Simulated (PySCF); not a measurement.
Al(H)2(Cl)(NH3) (AlClH5N), SMILES N.[Cl][AlH2] (of its parts, which are bonded in the computed structure), neutral, multiplicity 1. Atoms are numbered in the order given.

```xyz
8

Al     0.8337     0.3999     0.0000
H      1.5301     0.7567     1.3818
H      1.5301     0.7567    -1.3818
Cl    -0.3165    -1.4158     0.0000
N     -0.7634     1.6731     0.0000
H     -1.3374     1.4952    -0.8198
H     -0.5003     2.6544     0.0000
H     -1.3374     1.4952     0.8198
```

Coordinates come from a ωB97X-D3(BJ)/def2-TZVP optimisation.

The numbers are results of PBE0/def2-TZVPD run with PySCF, not measurements.

Mulliken values depend strongly on the basis, most of all with diffuse functions as here. ESP charges are fitted to the potential on shells at 1.4 to 2.0 van der Waals radii. Atomic charges (e):

| atom | Mulliken | ESP fit | meta-Löwdin | IAO |
|---|---|---|---|---|
| Al1 | 0.30 | 0.69 | 0.48 | 0.66 |
| H2 | -0.13 | -0.28 | -0.18 | -0.24 |
| H3 | -0.13 | -0.28 | -0.18 | -0.24 |
| Cl4 | -0.37 | -0.38 | -0.42 | -0.45 |
| N5 | -0.55 | -0.83 | -0.50 | -0.65 |
| H6 | 0.30 | 0.35 | 0.27 | 0.31 |
| H7 | 0.29 | 0.37 | 0.27 | 0.30 |
| H8 | 0.30 | 0.35 | 0.27 | 0.31 |
